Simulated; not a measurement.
A set of 12 reactions (atomization), with CCSD(T)/CBS values in kJ/mol:

```json
{"reaction": "`CC=[Se]` → 2 C• + 4 H• + Se•", "ΔE": "2544.2"}
{"reaction": "`N[Si](N)(O)[SiH3]` → 8 H• + 2 N• + O• + 2 Si•", "ΔE": "4496.7"}
{"reaction": "`C[CH2][GeH2][CH3]` → 3 C• + Ge• + 10 H•", "ΔE": "4997.6"}
{"reaction": "`B1BSC1` → 2 B• + C• + 4 H• + S•", "ΔE": "2939.8"}
{"reaction": "`[SiH3]CC[SiH2]Cl` → 2 C• + Cl• + 9 H• + 2 Si•", "ΔE": "4797.3"}
{"reaction": "`N=[C](Cl)[GeH3]` → C• + Cl• + Ge• + 4 H• + N•", "ΔE": "2526.3"}
{"reaction": "`C=C[Si](N)(O)[SiH3]` → 2 C• + 9 H• + N• + O• + 2 Si•", "ΔE": "5541.0"}
{"reaction": "`C=N[SiH2][AlH][SiH3]` → Al• + C• + 8 H• + N• + 2 Si•", "ΔE": "4062.7"}
{"reaction": "`C[N](C)[Al]([SH])[Br]` → Al• + Br• + 2 C• + 7 H• + N• + S•", "ΔE": "4656.8"}
{"reaction": "`C/N=C(/F)Cl` → 2 C• + Cl• + F• + 3 H• + N•", "ΔE": "3034.5"}
{"reaction": "`C[CH](C)[Mg][Cl]` → 3 C• + Cl• + 7 H• + Mg (atom)", "ΔE": "4325.1"}
{"reaction": "`C[SiH](N)[SeH]` → C• + 7 H• + N• + Se• + Si•", "ΔE": "3741.3"}
```

Isolated molecules relaxed with PBE0-D4/def2-TZVP; ΔE leaves out vibrations. CBS: MP2 limit from def2 TZ/QZ plus the TZ coupled-cluster correction, frozen cores. Small cases extrapolate CCSD(T) itself. Functionals use def2-TZVPP. No spin–orbit coupling; open shells (•) take unrestricted orbitals. Spin–orbit coupling would lower the free atoms: a little for Al, B, C, Cl, F, O, S, Si; clearly for Br, Ge, Se. Bonds to Br, Ge, Mg, Se are less sure, by a few kJ/mol each and by 10 to 20 or more in all where they break to atoms, as the def2 sets lack core-valence functions. Scalar relativity is left out up to krypton. One conformer a species, not always the lowest. Close contacts that the SMILES don't draw, and that count in the energies: S···B 2.12 Å in `B1BSC1`.

**Question.** Give the mean, mean absolute and largest difference (level minus CCSD(T)/CBS, kJ/mol) for: PBE-D4, r2SCAN-D4, PBE0-D4, ωB97X-V, B2PLYP, PBE0, MP2/def2-TZVPP, CCSD/def2-TZVPP, HF/def2-QZVPP, MP2/def2-QZVPP, SCS-MP2/def2-QZVPP, HF/CBS(def2), MP2/CBS(def2), CCSD/CBS(def2). (Estimate.)

**Answer.** Computed: 
```csv
level,mean,mean absolute,largest
PBE-D4,56.0,56.0,164.5
r2SCAN-D4,4.1,16.3,66.0
PBE0-D4,-2.0,25.1,68.9
ωB97X-V,12.8,16.1,35.4
B2PLYP,-51.1,51.1,-73.5
PBE0,-23.0,38.8,-83.3
MP2/def2-TZVPP,-65.4,66.4,-119.0
CCSD/def2-TZVPP,-164.0,164.0,-234.6
HF/def2-QZVPP,-1077.2,1077.2,-1513.5
MP2/def2-QZVPP,-2.3,25.2,60.7
SCS-MP2/def2-QZVPP,3.1,9.8,25.7
HF/CBS(def2),-1076.3,1076.3,-1512.0
MP2/CBS(def2),41.4,42.2,98.8
CCSD/CBS(def2),-58.1,58.1,-79.3
```

The largest T1 diagnostic in the set is 0.018, for Al• (customary mark 0.045).

CCSD(T)/CBS is a level of theory with its own doubt, and the functionals carry their triple-zeta basis error, so these figures describe this set and don't rank the functionals.

Wall-clock times of runs on species here (7 to 15 atoms): PBE-D4/def2-TZVPP single point (12 runs), 1.4 to 4.9 s each on 2 to 4 threads, plus one NVIDIA H100 GPU for 4 of the runs; r2SCAN-D4/def2-TZVPP single point (12 runs), 2.3 to 9.5 s each on 2 to 4 threads, plus one NVIDIA H100 GPU for 4 of the runs; wB97X-V/def2-TZVPP single point (12 runs), 2.6 to 15 s each on 2 to 4 threads, plus one NVIDIA H100 GPU for 4 of the runs; PBE0-D4/def2-TZVP relaxation (12 runs), 13 s to 4 min each on 2 to 4 threads, plus one NVIDIA H100 GPU for 5 of the runs; CCSD(T)/def2-QZVPP single point, 36 s on one NVIDIA H100 GPU, with 2 threads; PBE0-D4/def2-TZVP vibrational analysis (5 runs), 66 s to 5 min each on 2 to 4 threads. They ran on various AMD EPYC, Arm Neoverse and Intel Xeon processors (where recorded). Some hosts and some GPUs were shared with other jobs. The program was a development build.
